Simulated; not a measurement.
`C=[C](N)[AlH2]`. Total charge 0; spin multiplicity 1.

```xyz
10

C    -1.305   -0.559    0.076
C     0.003   -0.255   -0.041
N     0.952   -1.164   -0.461
Al    0.435    1.564    0.501
H    -1.712   -1.533   -0.196
H    -2.008    0.166    0.465
H     1.819   -0.805   -0.820
H     0.632   -1.997   -0.931
H     1.913    2.125    0.313
H    -0.730    2.458    1.093
```

Task: List the harmonic frequencies (cm⁻¹, unscaled) at PBE0-D4/def2-TZVP. (An estimate is asked.)

Result: the program gave: 127, 178, 291, 352, 423, 480, 525, 609, 616, 747, 779, 853, 1014, 1116, 1325, 1441, 1624, 1659, 1904, 1938, 3113, 3227, 3573, 3699.

Task: Is this a minimum?

Result: Yes, all 24 modes are real.

Task: Give the ideal-gas thermochemistry at 298.15 K and 1 bar (rigid rotor, harmonic oscillator; point group C1, symmetry number 1).

Result: Zero-point energy 189.1 kJ/mol; H(298) − E = 208.0 kJ/mol; entropy 317.7 J/(mol·K), of which translation 162.0, rotation 106.0, vibration 49.7; G(298) − E = 113.3 kJ/mol.

Wall-clock times of runs on this molecule (10 atoms): PBE0-D4/def2-TZVP relaxation, 33 s; PBE0-D4/def2-TZVP vibrational analysis, 2.6 min. They ran on 2 threads of Arm Neoverse V1. The hosts were shared, and the program was a development build.
